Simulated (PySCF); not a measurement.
H4NSi, SMILES `[NH+][SiH3]` (charge 1, multiplicity 3)

These are PBE0-D3(BJ)/def2-TZVP (PySCF) values and carry that method's errors.

The highest occupied spin orbital is -16.06 eV, the total energy comes out as -346.0770 Ha and the cost is about 30 core-seconds (a rough figure).

```xyz
6

N      1.1514    -0.2019    -0.0103
Si    -0.6292     0.1103     0.0060
H      2.1623    -0.3789    -0.0206
H     -0.8454     0.3673     1.4477
H     -0.7058     1.2798    -0.8983
H     -1.1333    -1.1765    -0.5245
```
Charge +1, spin multiplicity 3.
